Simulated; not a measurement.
Tl2+, 79 electrons, occupied as [Kr] 4d10 4f14 5s2 5p5.75 5d10 6s1.25 (fractional occupations, a model configuration). All-electron calculation, Dirac Kohn-Sham, BLYP, spin-unpolarised, spherical densities, point nucleus; open shells fill j = l - 1/2 first. Program: a radial shooting solver on a logarithmic mesh with Libxc functionals.

Spin-orbit splittings of the eigenvalues, e(l+1/2) - e(l-1/2), with zeta = 2 splitting/(2l+1) and mean radii in bohr:

shell,occ.,splitting (eV),zeta (eV),<r> j=l-1/2,<r> j=l+1/2
2p,6,2067,1378,0.05588,0.06468
3p,6,459.4,306.3,0.1674,0.1835
3d,10,98.10,39.24,0.1595,0.1644
4p,6,111.7,74.49,0.3931,0.4275
4d,10,20.84,8.336,0.4334,0.4445
4f,14,4.602,1.315,0.4644,0.4709
5p,5.75,20.39,13.59,0.9396,1.033
5d,10,2.294,0.9178,1.327,1.375

Time and hardware: the calculation behind this took 0.14 s on one thread (processor not recorded).
